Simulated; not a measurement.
Question: Es23+, configuration [Xe] 4f14 5d8. All-electron calculation, Dirac Kohn-Sham, relativistic LDA (MacDonald-Vosko exchange, VWN5 correlation), spin-unpolarised, spherical densities, finite nucleus; open shells fill j = l - 1/2 first; Fermi nuclear charge, rms radius 5.85 fm (estimated from 0.836 A^(1/3) + 0.57 fm). Program: a radial shooting solver on a logarithmic mesh with Libxc functionals. Some entries of the table are withheld. Estimate them.

orbital,occ.,eigenvalue (eV),<r^2> (bohr^2)
1s1/2,2,-138004.8,0.0002139
2s1/2,2,-26992.34,0.003107
2p1/2,2,-26154.86,0.002100
2p3/2,4,-20700.83,0.003254
3s1/2,2,-7387.912,0.02012
3p1/2,2,-6997.406,0.01790
3p3/2,4,-5713.746,0.02390
3d3/2,4,-5098.544,0.01773
3d5/2,6,-4848.104,0.01930
4s1/2,2,-2356.780,(1)
4p1/2,2,-2174.979,0.09007
4p3/2,4,-1824.951,0.1155
4d3/2,4,-1536.884,0.1121
4d5/2,6,-1473.663,0.1198
4f5/2,6,-1093.142,0.1075
4f7/2,8,-1075.428,0.1109
5s1/2,2,-934.6756,0.3558
5p1/2,2,-857.5946,(2)
5p3/2,4,-758.2525,(3)
5d3/2,4,-640.7265,0.5169
5d5/2,4,-623.9365,0.5446
6s1/2,0,-488.1414,(4)
6p1/2,0,-454.3378,1.198
6p3/2,0,-416.9666,1.412

Answer: 
(1) 4s1/2 <r^2> (bohr^2): 0.09140
(2) 5p1/2 <r^2> (bohr^2): 0.3736
(3) 5p3/2 <r^2> (bohr^2): 0.4627
(4) 6s1/2 <r^2> (bohr^2): 1.116

The calculation behind this needed 0.17 s (wall time) on one thread (processor not recorded).
